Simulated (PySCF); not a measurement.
# Correlation energy of Eu⁺ (europium, charge +1)

[Xe] 4f6 6s2, high-spin 7F determinant (an excited configuration). Computed with PySCF 2.14 in Sapporo-DKH3-DZP-2012, with scalar relativity by spin-free X2C-1e. Frozen: [Kr] 4d10; 16 electrons correlated.

| level | correlation energy (mhartree) |
| --- | --- |
| CCSD | -452.16 |
| (T) | -15.55 |
| CCSD(T) | -467.71 |

Diagnostics: T1 = 0.052, D1 = 0.2718, largest double amplitude 0.094.

Q: Is a single reference adequate?

A: Not fully. Spin-orbit coupling, absent here, splits the open shell strongly. T1 exceeds 0.03, a sign that the reference determinant is poor.
